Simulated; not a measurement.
Pu3+, configuration [Rn] 5f5.

Calculated with a radial shooting solver on a logarithmic mesh with Libxc functionals: scalar-relativistic Kohn-Sham, exchange-only LDA, spin-unpolarised, spherical densities, finite nucleus; Fermi nuclear charge, rms radius 5.8948 fm.

Energy parts (hartree):
total: -29523.2628
kinetic: 34984.8353
electron-nucleus: -74917.3673
Hartree: 10874.6145
exchange: -465.3453

Orbitals (lengths in bohr, moments of r in powers of bohr; r(max) is where P^2 peaks; r(90%) holds 90 % of the orbital's charge):
1s: occ. 2; eigenvalue (hartree) -4487.441; r(max) 0.007824; <r^2> 0.0002467; <r> 0.01323; r(90%) 0.0246
2s: occ. 2; eigenvalue (hartree) -846.8530; r(max) 0.04676; <r^2> 0.003674; <r> 0.05553; r(90%) 0.0868
2p: occ. 6; eigenvalue (hartree) -699.2069; r(max) 0.04017; <r^2> 0.003318; <r> 0.05201; r(90%) 0.0851
3s: occ. 2; eigenvalue (hartree) -215.9758; r(max) 0.1325; <r^2> 0.02353; <r> 0.1433; r(90%) 0.211
3p: occ. 6; eigenvalue (hartree) -175.1853; r(max) 0.1358; <r^2> 0.02542; <r> 0.1480; r(90%) 0.221
3d: occ. 10; eigenvalue (hartree) -140.7697; r(max) 0.1110; <r^2> 0.02119; <r> 0.1347; r(90%) 0.208
4s: occ. 2; eigenvalue (hartree) -56.35260; r(max) 0.2946; <r^2> 0.1081; <r> 0.3096; r(90%) 0.443
4p: occ. 6; eigenvalue (hartree) -43.02944; r(max) 0.3159; <r^2> 0.1269; <r> 0.3343; r(90%) 0.482
4d: occ. 10; eigenvalue (hartree) -29.97421; r(max) 0.3187; <r^2> 0.1380; <r> 0.3464; r(90%) 0.512
4f: occ. 14; eigenvalue (hartree) -16.27479; r(max) 0.2753; <r^2> 0.1354; <r> 0.3405; r(90%) 0.526
5s: occ. 2; eigenvalue (hartree) -13.33657; r(max) 0.6082; <r^2> 0.4564; <r> 0.6390; r(90%) 0.901
5p: occ. 6; eigenvalue (hartree) -9.15234; r(max) 0.6767; <r^2> 0.5823; <r> 0.7204; r(90%) 1.02
5d: occ. 10; eigenvalue (hartree) -4.84856; r(max) 0.7624; <r^2> 0.8046; <r> 0.8418; r(90%) 1.22
5f: occ. 5; eigenvalue (hartree) -0.99083; r(max) 0.9821; <r^2> 2.048; <r> 1.299; r(90%) 2.08
6s: occ. 2; eigenvalue (hartree) -2.71770; r(max) 1.286; <r^2> 2.187; <r> 1.400; r(90%) 1.99
6p: occ. 6; eigenvalue (hartree) -1.70667; r(max) 1.538; <r^2> 3.305; <r> 1.717; r(90%) 2.47

The highest occupied level is 5f at -26.962 eV. Summed over all electrons, <r^2> = 51.59 bohr^2, which gives a Langevin (diamagnetic) susceptibility term of -40.9 x 10^-6 cm^3/mol. For comparison, the ionisation energy in NIST's Atomic Spectra Database is 35.0 eV (semi-empirical). In exact Kohn-Sham theory the highest level is minus the ionisation energy, but local and semilocal functionals leave it too shallow, through self-interaction and a potential that decays too fast; potentials with the right tail come closer.

Beside tabulated values, note that spin-unpolarised runs miss the spin-polarisation part of the exchange energy of open shells, and scalar-relativistic runs lack spin-orbit coupling.

Time and hardware: the run behind this took 0.18 s (wall time) on one thread (processor not recorded).
